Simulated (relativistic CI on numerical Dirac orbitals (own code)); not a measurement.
# Md66+: q coefficients and field-shift factors

Method of calculation: Dirac-Coulomb-Breit CI, separate exchange-only KLI orbitals for each configuration, derivatives by finite differences, unscaled Slater integrals, QED left out (own radial code, finite nucleus).

Configuration list (outside the closed core [Ar] 3d10): 4s²4p⁵, 4s²4p⁴4d, 4s4p⁶, 4s²4p⁴4f, 4s4p⁵4d, 4s4p⁵4f. Double excitations out of closed p, d and f shells are left out; levels of such configurations are missing from the list, as are those of other unlisted configurations, and high levels can miss mixing partners.

With x = (α/α₀)² − 1 an excitation energy changes as ω = ω₀ + qx; K = 2q/ω₀ is the relative enhancement. Terms are leading LS components, so labels can repeat. The field-shift factor is F = δν/δ⟨r²⟩ for the transition from the lowest level.

Lowest level 4s²4p⁵ ²P°3/2.

| Level | ω₀ (cm⁻¹) | q (cm⁻¹) | K | F (GHz/fm²) |
| --- | --- | --- | --- | --- |
| 4s²4p⁴4d ⁴D3/2 | 2026838 | 167700 | 0.166 | 156 |
| 4s²4p⁴4d ⁴D5/2 | 2071200 | 178700 | 0.173 | 156 |
| 4s²4p⁴4d ⁴P1/2 | 2077118 | 178500 | 0.172 | 122 |
| 4s²4p⁴4d ²F7/2 | 2086223 | 166500 | 0.16 | 151 |
| 4s²4p⁴4d ²D3/2 | 2202427 | 177400 | 0.161 | 159 |
| 4s²4p⁴4d ²F7/2 | 2835488 | 1.006e+06 | 0.71 | 257 |
| 4s²4p⁴4d ⁴F9/2 | 2845235 | 1.005e+06 | 0.706 | 254 |
| 4s²4p⁴4d ²P1/2 | 2913068 | 1.03e+06 | 0.707 | 129 |
| 4s²4p⁴4d ²D5/2 | 3019621 | 1.012e+06 | 0.67 | 270 |
| 4s²4p⁴4d ²P3/2 | 3098707 | 1.028e+06 | 0.663 | 257 |
| 4s²4p⁴4d ²D5/2 | 3142535 | 1.032e+06 | 0.657 | 240 |
| 4s²4p⁵ ²P°1/2 | 4122337 | 6.243e+06 | 3.03 | -5630 |
| 4s²4p⁴4f ²F°5/2 | 5250146 | 1.049e+06 | 0.399 | 296 |

At this charge energies of transitions that change n are usually good to better than 1 %, and those within a shell (Δn = 0) to a few per cent.
